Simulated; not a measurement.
Reactions of `NC1(F)O[SiH2]1`.

Isolated molecules relaxed with PBE0-D4/def2-TZVP; ΔE leaves out vibrations. CCSD(T)/CBS is the MP2 limit (def2-TZVPP, def2-QZVPP) plus CCSD(T) − MP2 in def2-TZVPP, frozen cores. This one scheme is used for every species, atoms too. Functionals use def2-TZVPP. Open shells (•) are unrestricted, without spin–orbit coupling. Spin–orbit coupling would lower the free atoms: a little for C, F, O, Si. One conformer a species, not always the lowest.

```json
{"reaction": "`NC1(F)O[SiH2]1` → C• + F• + 4 H• + N• + O• + Si•", "CCSD(T)/CBS(def2) (kJ/mol)": "3246"}
{"reaction": "`NC1(F)O[SiH2]1` + H₂ → `NC1O[SiH2]1` + H–F", "CCSD(T)/CBS(def2) (kJ/mol)": "?"}
{"reaction": "`NC1(F)O[SiH2]1` + NH₃ → `NC1(N)O[SiH2]1` + H–F", "CCSD(T)/CBS(def2) (kJ/mol)": "-4"}
{"reaction": "`NC1(F)O[SiH2]1` + HCl → `FC1(Cl)O[SiH2]1` + NH₃", "CCSD(T)/CBS(def2) (kJ/mol)": "26"}
{"reaction": "`NC1(F)O[SiH2]1` + H₂ → `FC1O[SiH2]1` + NH₃", "CCSD(T)/CBS(def2) (kJ/mol)": "-47"}
```

(1) Fill in the missing values. (An estimate is asked.)

Largest T1 diagnostic: 0.015, for `FC1O[SiH2]1`.

## Answers

(1) The program gave: `NC1(F)O[SiH2]1` + H₂ → `NC1O[SiH2]1` + H–F: -72.5 kJ/mol.

Wall-clock times of runs on species here (2 to 11 atoms): CCSD(T)/def2-QZVPP single point (4 runs), 0.15 to 10 s each on 2 threads; CCSD(T)/def2-TZVPP single point (9 runs), 0.1 s to 3.4 min each on 2 to 4 threads. They ran on various AMD EPYC and Arm Neoverse processors (where recorded). Some hosts were shared with other jobs. The program was a development build.
